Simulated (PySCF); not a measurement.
**Question.** Give a PBE0-D3(BJ)/def2-SVP geometry of `N#[N]->[Mo](<-[C-]#[O+])(<-[C-]#[O+])(<-[C-]#[O+])(<-[C-]#[O+])<-[C-]#[O+]` (Mo(N2)(CO)5). (Singlet state.)

**Answer.** 
```xyz
13
C5MoN2O5 angstrom
Mo     0.0037   -0.0043    0.0134
N     -0.0167   -0.0186    2.1444
N     -0.0306   -0.0249    3.2506
C      0.0208    0.0115   -1.9878
O      0.0293    0.0211   -3.1334
C      2.0557   -0.0018    0.0066
O      3.1971   -0.0007   -0.0277
C     -2.0474   -0.0079   -0.0322
O     -3.1880   -0.0105   -0.0881
C      0.0003    2.0475    0.0060
O     -0.0028    3.1889   -0.0272
C      0.0050   -2.0559   -0.0259
O      0.0042   -3.1966   -0.0763
```

Orientation and origin are arbitrary. Atoms count from 1 in this order. Mo1 (molybdenum bonded to 5 C and N) is octahedral (the three widest angles are 179.9°, 178.7° and 178.5°, the others run from 89.2° to 90.7°). The 5 C–Mo bonds span 2.001 Å (Mo1–C4) to 2.052 Å (Mo1–C6), a spread of 0.051 Å. All 5 C–O bonds measure 1.142 to 1.146 Å.

Bonds between heavy atoms (Å): Mo1–N2 2.131, Mo1–C4 2.001, Mo1–C6 2.052, Mo1–C8 2.052, Mo1–C10 2.052, Mo1–C12 2.052, N2–N3 1.106, C4–O5 1.146, C6–O7 1.142, C8–O9 1.142, C10–O11 1.142, C12–O13 1.142.

Theory: PBE0-D3(BJ)/def2-SVP geometry optimisation, gas phase, def2 core potentials past Kr (PySCF 2.14.0).

Point group: C4v (every atom within 0.08 Å of its image). Whether it is a minimum is left open (no frequencies).

The PBE0-D3(BJ)/def2-SVP geometry optimisation behind this (13 atoms in its input) took 4.7 min (wall time) on one thread of Arm Neoverse V1, with a peak memory of 0.96 GiB. The host was shared, so the time is rough.
